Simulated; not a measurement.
Correlation energies from several functionals, in hartree. Species: B3+ [He]; Eu [Xe] 4f7 6s2; He+ 1s1; S14+ [He]; K [Ar] 4s1. All-electron calculation, non-relativistic Kohn-Sham, exchange-only LDA, spin-polarised, spherical densities, point nucleus. Program: a radial shooting solver on a logarithmic mesh with Libxc functionals. Every spin shell is full or empty, so the densities are truly spherical. Functionals are evaluated on that one density, not self-consistently.

PW92: B3+ -0.16211; Eu -6.1702; He+ -0.029152; S14+ -0.22905; K -1.4867
PZ: B3+ -0.16141; Eu -6.1635; He+ -0.029275; S14+ -0.22947; K -1.4842
Wigner: B3+ -0.10588; Eu -3.2892; He+ 0; S14+ -0.11064; K -0.94673
Chachiyo: B3+ -0.15896; Eu -6.0868; He+ -0.028933; S14+ -0.22703; K -1.4606
PBEsol: B3+ -0.059412; Eu -3.9669; He+ -0.0083423; S14+ -0.062557; K -0.84717
LYP: B3+ -0.049864; Eu -3.2441; He+ 0; S14+ -0.050099; K -0.78070
P86: B3+ -0.052535; Eu -3.9819; He+ 0.0022546; S14+ -0.12035; K -0.83164
PW91: B3+ -0.055172; Eu -3.7918; He+ -0.0071917; S14+ -0.065612; K -0.79700
AM05: B3+ -0.14128; Eu -5.7765; He+ -0.025463; S14+ -0.19963; K -1.3513
OP (B88): B3+ -0.069092; Eu -3.1533; He+ 0; S14+ -0.079696; K -0.75162
TPSS: B3+ -0.047371; Eu -3.5206; He+ 0; S14+ -0.049066; K -0.73126
SCAN: B3+ -0.042284; Eu -3.5675; He+ 0; S14+ -0.044755; K -0.72150
B95: B3+ -0.060078; Eu -4.3403; He+ 0; S14+ -0.083893; K -0.85230
Tao-Mo: B3+ -0.032186; Eu -3.4217; He+ 0; S14+ -0.033443; K -0.67292

Cost: 5 timed runs behind this took 0.03 to 0.19 s of wall time each (median 0.04 s), on one thread (processor not recorded).
